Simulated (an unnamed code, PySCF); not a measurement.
Species: CSi₂ (charge -1, doublet). 
Coordinates optimised at B3LYP-D3(BJ)/def2-TZVP (unnamed code):
```xyz
3

Si     0.0000     0.0000    -1.7136
C      0.0000     0.0000     0.0000
Si     0.0000     0.0000     1.7136
```
Charge -1, spin multiplicity 2.

Total electronic energies in hartree. Conventions: valence correlation only, UHF/UKS for unpaired electrons, spin-orbit terms neglected. Non-relativistic. CBS marks a two-point X^-3 extrapolation of the correlation energy; Hartree-Fock from the larger set. The bracket is a focal-point correction in the basis named.

The UHF reference is spin-contaminated (<S^2> 0.33 over the pure value in the largest basis). The T1 diagnostic of CCSD in the largest basis is 0.051, which is high, so the coupled-cluster rows are less sure than usual.

```tsv
level	program	energy (Eh)
HF/aug-cc-pV(T+d)Z	unnamed code	-615.68109
HF/cc-pwCVTZ	unnamed code	?
HF/cc-pV(Q+d)Z	unnamed code	?
HF-D4/def2-TZVPD	PySCF + dftd4	-615.68344
SVWN5/def2-TZVPD	unnamed code	-614.40117
PBE/def2-TZVPD	unnamed code	?
BLYP/def2-TZVPD	unnamed code	-617.04193
BP86/def2-TZVPD	PySCF	-617.10277
B3LYP-D4/def2-TZVPD	unnamed code + dftd4	-617.08809
PBE0/def2-SVP	unnamed code	-616.49984
PBE0/def2-QZVPP	unnamed code	-616.76671
BHLYP/def2-TZVPD	unnamed code	-617.00931
MN15-D3(BJ)/def2-TZVPD	PySCF + dftd3	-616.77304
B2PLYP-D4/def2-TZVPD	unnamed code + dftd4	-616.77133
MP2/6-31G	unnamed code	-615.71788
RI-MP2/cc-pV(T+d)Z	unnamed code	-616.00139
SCS-MP2/STO-3G	unnamed code	-608.34415
CCSD(T)/6-31G	unnamed code	-615.75573
CCSD(T)/aug-cc-pV(T+d)Z	unnamed code	-616.07668
CCSD(T)/cc-pVTZ	unnamed code	-616.05954
CCSD(T)/cc-pwCVTZ	unnamed code	-616.06814
CCSD(T) with core electrons (1s frozen past Ne)/cc-pwCVTZ	unnamed code	-616.63486
RI-MP2/CBS(aug-cc-pV(T+d)Z,aug-cc-pV(Q+d)Z)+[CCSD(T)-MP2]/aug-cc-pV(T+d)Z	unnamed code	-616.1170
```

Complete the blanks.


- HF/cc-pwCVTZ, energy (Eh): -615.67651
- HF/cc-pV(Q+d)Z, energy (Eh): -615.68591
- PBE/def2-TZVPD, energy (Eh): -616.70336
